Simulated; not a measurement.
Reactions of C3H9FGaN, SMILES `CC(C)[NH][GaH][F]`.

Isolated molecules relaxed with PBE0-D4/def2-TZVP; ΔE leaves out vibrations. CCSD(T)/CBS is the MP2 limit (def2-TZVPP, def2-QZVPP) plus CCSD(T) − MP2 in def2-TZVPP, frozen cores. This one scheme is used for every species, atoms too. DFT in def2-TZVPP. B3LYP here is the variant with VWN-RPA as its local correlation; programs differ in this. Open shells (•) are unrestricted, without spin–orbit coupling. Spin–orbit coupling would lower the free atoms: a little for C, F; clearly for Ga. For Ga, Se outer-core shells are correlated without core-valence functions, so the limit isn't a true one: a few kJ/mol of doubt a bond, and 10 to 20 or more in all where bonds break to atoms. Scalar relativity is left out up to krypton. Each species was taken in one conformer, which may not be the lowest.

```tsv
reaction	B3LYP-D4 (kcal/mol)	CCSD/CBS(def2) (kcal/mol)	ωB97X-V (kcal/mol)	CCSD(T)/CBS(def2) (kcal/mol)
`CC(C)[NH][GaH][F]` → 3 C• + F• + Ga• + 9 H• + N•	1321.2	1308.2	1327.7	1326.2
`CC(C)[NH][GaH][F]` + `BF` → `F[BH][GaH][F]` + `CC(C)N`	17.2	18.4	16.9	18.9
`CC(C)[NH][GaH][F]` + HCl → `[F][GaH][Cl]` + `CC(C)N`	-16.7	-16.2	-17.6	-15.4
`CC(C)[NH][GaH][F]` + `C[SeH]` → `C[Se][GaH][F]` + `CC(C)N`	-14.4	-13.6	-13.7	-13.5
`CC(C)[NH][GaH][F]` + `BN` → `B[NH][GaH][F]` + `CC(C)N`	3.3	2.3	2.3	2.7
`CC(C)[NH][GaH][F]` + H₂O → `[OH][GaH][F]` + `CC(C)N`	-2.5	-1.6	-3.5	-1.1
```

Largest T1 diagnostic: 0.015, for `F[BH][GaH][F]`.

Wall-clock times of runs on species here (2 to 15 atoms): PBE0-D4/def2-TZVPP single point (12 runs), 0.2 to 12 s each on 2 to 4 threads, plus one NVIDIA H100 GPU for one of the runs; PBE0-D4/def2-TZVP vibrational analysis (11 runs), 0.8 s to 2.2 min each on 2 to 4 threads. They ran on various AMD EPYC and Arm Neoverse processors (where recorded). Some hosts and some GPUs were shared, and the program was a development build.
